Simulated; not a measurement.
Consider the hydrogenolysis of a C–N bond: `NC(F)([SiH3])BO` + H₂ → `OBC(F)[SiH3]` + NH₃.

Program: an electronic-structure code. Geometries: PBE0-D4/def2-TZVP. ΔE: electronic, gas phase. CBS: MP2 limit from def2 TZ/QZ plus the TZ coupled-cluster correction, frozen cores. This one scheme is used for every species. Functionals use def2-TZVPP. B3LYP here is the variant with VWN-RPA as its local correlation; programs differ in this. Each species was taken in one conformer, which may not be the lowest.

| level | ΔE (kJ/mol) | difference from CCSD(T)/CBS |
| --- | --- | --- |
| PBE-D4 | -58.0 | 12.8 |
| r2SCAN-D4 | -62.3 | 8.5 |
| PBE0-D4 | -66.4 | 4.4 |
| B3LYP-D4 | -65.9 | 4.9 |
| ωB97X-V | -65.7 | 5.1 |
| ωB97M-V | -66.3 | 4.5 |
| B2PLYP | -72.6 | -1.8 |
| PBE | -64.4 | 6.4 |
| r2SCAN | -64.1 | 6.7 |
| PBE0 | -71.9 | -1.1 |
| B3LYP | -76.1 | -5.3 |
| HF/def2-TZVPP | -95.1 | -24.3 |
| MP2/def2-TZVPP | -66.7 | 4.1 |
| SCS-MP2/def2-TZVPP | -71.4 | -0.6 |
| CCSD/def2-TZVPP | -75.9 | -5.1 |
| CCSD(T)/def2-TZVPP | -69.7 | 1.1 |
| HF/def2-QZVPP | -95.8 | -25.0 |
| MP2/def2-QZVPP | -67.7 | 3.1 |
| SCS-MP2/def2-QZVPP | -72.4 | -1.6 |
| HF/CBS(def2) | -95.9 | -25.1 |
| MP2/CBS(def2) | -67.9 | 2.9 |
| CCSD/CBS(def2) | -77.1 | -6.3 |
| CCSD(T)/CBS | -70.8 | 0 |

Largest T1 diagnostic among the species: 0.013.

From PBE to PBE0 (25 % exact exchange), in def2-TZVPP and without D4, ΔE moves by −7.5 kJ/mol. In def2-TZVPP, CCSD(T) changes the Hartree–Fock value by +25.4 kJ/mol (the triples alone add +6.3 kJ/mol) and MP2 changes it by +28.4 kJ/mol.

CCSD(T)/CBS has its own doubt, a few kJ/mol and more with outer-core shells, so smaller differences from it don't rank the levels.

Wall times of runs on species here (2 to 13 atoms): B97M-V/def2-TZVPP single point (2 runs), 0.15 to 1.2 s each on 2 threads; PBE0-D4/def2-TZVP relaxation (4 runs), 0.15 to 29 s each on 2 to 4 threads, plus one NVIDIA H100 GPU for one of the runs. They ran on AMD EPYC 7R13 or Arm Neoverse V2 (where recorded). Some hosts and some GPUs were shared with other jobs. The program was a development build.
